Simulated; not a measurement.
Se V, 30 electrons, occupied as [Ar] 3d10 4s2 (the NIST ground configuration). Calculated with a radial shooting solver on a logarithmic mesh with Libxc functionals: scalar-relativistic Kohn-Sham, PBE, spin-polarised, spherical densities, finite nucleus; Fermi nuclear charge, rms radius 4.14 fm.

Radial electron density D(r) = 4 pi r^2 rho(r):

r (bohr),D(r) (e/bohr)
0.001475,0.8216
0.001676,1.038
0.001921,1.329
0.002183,1.673
0.002501,2.131
0.002842,2.668
0.003256,3.375
0.003701,4.196
0.004207,5.196
0.004819,6.486
0.005477,7.947
0.006275,9.796
0.007132,11.84
0.008171,14.36
0.009287,17.06
0.01056,20.07
0.01209,23.53
0.01374,26.98
0.01575,30.69
0.0179,34.05
0.0205,37.25
0.0233,39.69
0.02649,41.34
0.03035,42.05
0.03449,41.67
0.03951,40.28
0.04491,38.34
0.05145,36.16
0.05848,34.65
0.06646,34.26
0.07614,35.55
0.08654,38.37
0.09915,42.51
0.1127,46.44
0.1291,49.23
0.1467,49.38
0.1668,46.65
0.1911,41.12
0.2172,34.88
0.2488,29.26
0.2828,26.51
0.324,26.81
0.3682,29.22
0.4185,31.85
0.4794,32.86
0.5449,31.07
0.6243,26.45
0.7096,20.68
0.8129,14.54
0.9239,9.795
1.05,6.447
1.203,4.246
1.367,3.018
1.567,2.153
1.78,1.506
2.04,0.9269
2.318,0.5099
2.635,0.2377
3.019,0.08529
3.431,0.02573
3.931,0.005431
4.468,0.0009321
5.119,0.0001005

D(r) has 3 maxima, at r = 0.0308, 0.139, 0.472 bohr, and minima at 0.0644, 0.299 bohr, inside which lie 2.07, 11.03 electrons.

Cost: the calculation behind this took 0.22 s of wall time on one thread (processor not recorded).
